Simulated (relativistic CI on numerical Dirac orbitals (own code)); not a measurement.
**Forbidden transitions in Mt47+**

Computed by Dirac-Coulomb-Breit CI, separate exchange-only KLI orbitals for each configuration, a model potential for QED, unscaled Slater integrals (own radial code, finite nucleus).

CI space (outside the closed core [Kr] 4d10): 4f14 5s2, 4f14 5s 5p, 4f14 5s 5d, 4f14 5s 5f, 4f14 5s 5g, 4f14 5p 5d, 4f13 5s2 5p, 4f14 5p2, 4f13 5p3, 4f14 5d2, 4f13 5p 5d2, 4f14 5f2, 4f13 5p 5f2, 4f14 5p 5f, 4f13 5p2 5f. Double excitations out of closed p, d and f shells are left out; levels of such configurations are missing from the list, as are those of other unlisted configurations, and high levels can miss mixing partners.

```csv
λ vac (Å),Lower,Upper,Type,A (s⁻¹),E lower (eV),E upper (eV)
17.155,4f14 5p2 3P_0 [4],4f13 5p3 3F_2 [57],E2,1.90e+08,214.88,937.63
17.286,4f14 5s2 1S_0 [1],4f13 5s2 5p 3F_2 [29],E2,1.61e+08,0.00,717.25
17.924,4f14 5p2 3P_1 [7],4f13 5p3 3F_2 [79],E2,3.88e+08,438.72,1130.43
17.931,4f14 5p2 3P_1 [7],4f13 5p3 3F_3 [78],E2,6.16e+08,438.72,1130.17
18.002,4f14 5p2 1D_2 [8],4f13 5p3 3F_4 [77],E2,9.27e+07,440.25,1128.95
18.008,4f14 5p2 3P_0 [4],4f13 5p3 3D_2 [48],E2,6.88e+08,214.88,903.39
18.137,4f14 5s2 1S_0 [1],4f13 5s2 5p 1D_2 [24],E2,6.59e+08,0.00,683.59
24.776,4f14 5p2 3P_1 [7],4f13 5p3 3F_3 [58],E2,3.99e+07,438.72,939.14
24.851,4f14 5p2 3P_1 [7],4f13 5p3 3F_2 [57],E2,6.53e+07,438.72,937.63
24.852,4f14 5p2 1D_2 [8],4f13 5p3 3F_3 [58],E2,5.18e+07,440.25,939.14
24.998,4f14 5p2 1D_2 [8],4f13 5p3 3G_4 [56],E2,9.73e+07,440.25,936.23
25.050,4f14 5p2 3P_1 [7],4f13 5p3 3D_1 [55],E2,7.72e+07,438.72,933.67
52.807,4f13 5s2 5p 3G_4 [10],4f13 5s2 5p 3F_4 [26],M1,2.96e+07,452.27,687.06
53.078,4f13 5s2 5p 3D_3 [9],4f13 5s2 5p 1F_3 [25],M1,3.78e+07,451.63,685.22
53.396,4f13 5s2 5p 3G_3 [11],4f13 5s2 5p 3G_4 [28],M1,5.03e+07,483.55,715.75
53.452,4f13 5s2 5p 3D_3 [9],4f13 5s2 5p 1D_2 [24],M1,4.99e+07,451.63,683.59
53.633,4f13 5s2 5p 3D_3 [9],4f13 5s2 5p 3G_5 [23],E2,1.99e+07,451.63,682.81
53.782,4f13 5s2 5p 3G_4 [10],4f13 5s2 5p 3G_5 [23],M1,4.97e+07,452.27,682.81
54.836,4f13 5p3 3G_5 [47],4f13 5p3 5F_5 [76],M1,6.54e+07,902.57,1128.67
55.465,4f14 5s 5p 3P°_1 [3],4f14 5s 5p 3P°_2 [5],M1,4.77e+07,102.92,326.45
```

Terms are leading LS components. Brackets give the number of a level in order of energy, since labels repeat. The list gives strong lines, with weight on those to low levels, among the lowest 200 of 1752 levels, so that lines to higher ones, which can be the strongest, are missing. Levels whose partners in the same complex of configurations lie outside the list can be far off, and so can their lines. Rates are taken at the computed energies, electric ones in the length gauge.

At this charge energies of transitions that change n are usually good to better than 1 %, and those within a shell (Δn = 0) to a few per cent.

LS names give the leading component of a level, which can be under half, so a name can repeat, a term be missing and a line seem to break the LS rules.

Time and hardware: the run behind this took 1.6 s on one thread of Arm Neoverse V2. The host was shared, so the time is rough.
